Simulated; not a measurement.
A nudged elastic band was laid between two geometries of CH10BClSi3 (16 atoms, charge 0, multiplicity 1).

Level of theory: RKS PBE-D4/STO-3G.

- movable images: 5
- climbing image: yes
- spring: 5.0 eV/Å²
- optimiser: quadratic models (default)
- start path: through a guess of the saddle point
- force threshold: 0.05 eV/Å
- iteration limit: 36
- end points: relaxed

First end point:

```xyz
16
Properties=species:S:1:pos:R:3
B 1.064 -2.297 -0.245
Si 1.590 -0.721 0.760
Si 0.018 0.855 0.256
C 0.063 1.274 -1.586
Si -2.081 0.302 0.916
Cl 0.565 2.655 1.269
H 1.448 -2.484 -1.346
H 0.278 -3.065 0.187
H 1.560 -0.919 2.203
H 2.892 -0.187 0.384
H -0.232 0.396 -2.187
H 1.075 1.577 -1.904
H -0.628 2.099 -1.825
H -2.481 -0.919 0.230
H -3.029 1.353 0.583
H -2.125 0.058 2.349
```

Last end point:

```xyz
16
Properties=species:S:1:pos:R:3
B 1.782 -2.133 -0.190
Si 1.572 -0.511 0.718
Si -0.097 0.973 0.228
C -0.045 1.452 -1.596
Si -2.161 0.247 0.840
Cl 0.337 2.749 1.330
H 1.374 -2.220 -1.284
H 0.736 -2.086 0.640
H 1.868 -0.444 2.155
H 2.540 -2.920 0.231
H -0.186 0.556 -2.225
H 0.924 1.906 -1.865
H -0.840 2.175 -1.844
H -2.439 -1.009 0.159
H -3.176 1.222 0.471
H -2.211 0.020 2.276
```

What changes between the two ends?

Bonds broken: Si2–H10. Bonds formed: B1–H10.

Give the energies along the band, and the barrier.

The run converged. The highest image is number 4 of 0 to 6, 16.2 kcal/mol above the first end and 5.4 kcal/mol above the last; the last end lies 10.7 kcal/mol above the first. A vibrational analysis at the climbing image gives one clearly imaginary mode, 181i cm⁻¹: a first-order saddle point. The orbitals stay closed-shell, which can raise the energy where a bond breaks towards radicals; this wasn't checked here. Limits of this set-up: minimal basis.

```json
{"image": "0", "path coordinate (Å)": "0.00", "energy (kcal/mol)": "0.0", "Si2–H10 (Å)": "1.46", "B1–H10 (Å)": "2.86"}
{"image": "1", "path coordinate (Å)": "1.09", "energy (kcal/mol)": "0.9", "Si2–H10 (Å)": "1.46", "B1–H10 (Å)": "2.77"}
{"image": "2", "path coordinate (Å)": "2.19", "energy (kcal/mol)": "6.1", "Si2–H10 (Å)": "1.48", "B1–H10 (Å)": "2.32"}
{"image": "3", "path coordinate (Å)": "3.28", "energy (kcal/mol)": "12.7", "Si2–H10 (Å)": "1.94", "B1–H10 (Å)": "1.28"}
{"image": "4", "path coordinate (Å)": "4.37", "energy (kcal/mol)": "16.2", "Si2–H10 (Å)": "2.46", "B1–H10 (Å)": "1.19"}
{"image": "5", "path coordinate (Å)": "5.36", "energy (kcal/mol)": "13.3", "Si2–H10 (Å)": "2.62", "B1–H10 (Å)": "1.17"}
{"image": "6", "path coordinate (Å)": "6.35", "energy (kcal/mol)": "10.7", "Si2–H10 (Å)": "2.64", "B1–H10 (Å)": "1.17"}
```

What is the geometry of the highest image?


```xyz
16
Properties=species:S:1:pos:R:3:forces:R:3
B 1.711 -2.277 -0.168 0.00 -0.01 0.00
Si 1.274 -0.715 0.817 0.00 0.01 -0.01
Si -0.167 0.979 0.294 0.00 0.00 0.00
C -0.014 1.413 -1.538 0.00 0.00 0.00
Si -2.313 0.465 0.842 0.00 0.00 0.00
Cl 0.403 2.720 1.390 0.00 0.00 0.00
H 1.154 -2.336 -1.196 -0.01 -0.01 0.00
H 1.478 -3.166 0.592 0.00 0.00 -0.01
H 1.825 -0.416 2.153 0.01 0.00 0.00
H 2.901 -2.220 -0.248 0.00 0.01 0.01
H -0.208 0.516 -2.153 0.00 0.00 0.00
H 0.997 1.780 -1.782 0.00 0.00 0.00
H -0.738 2.193 -1.825 0.00 0.00 0.00
H -2.704 -0.746 0.137 0.00 0.00 0.00
H -3.198 1.553 0.456 0.00 0.00 0.00
H -2.424 0.233 2.273 0.00 0.00 0.00
```

What are the harmonic wavenumbers there?

181i, 34, 63, 88, 102, 130, 137, 173, 186, 208, 327, 403, 523, 571, 606, 621, 659, 678, 801, 817, 919, 943, 971, 988, 1071, 1076, 1167, 1297, 1326, 1464, 1636, 1644, 2525, 2585, 2644, 2648, 2722, 2800, 2991, 3252, 3418, 3427 cm⁻¹.

The band took 15 iterations and about 6 core-minutes.

Time of the run: 5.9 min on 1 thread of AMD EPYC 7R43 64-Core Processor (Zen 3), on a shared host, peak memory 0.14 GiB.
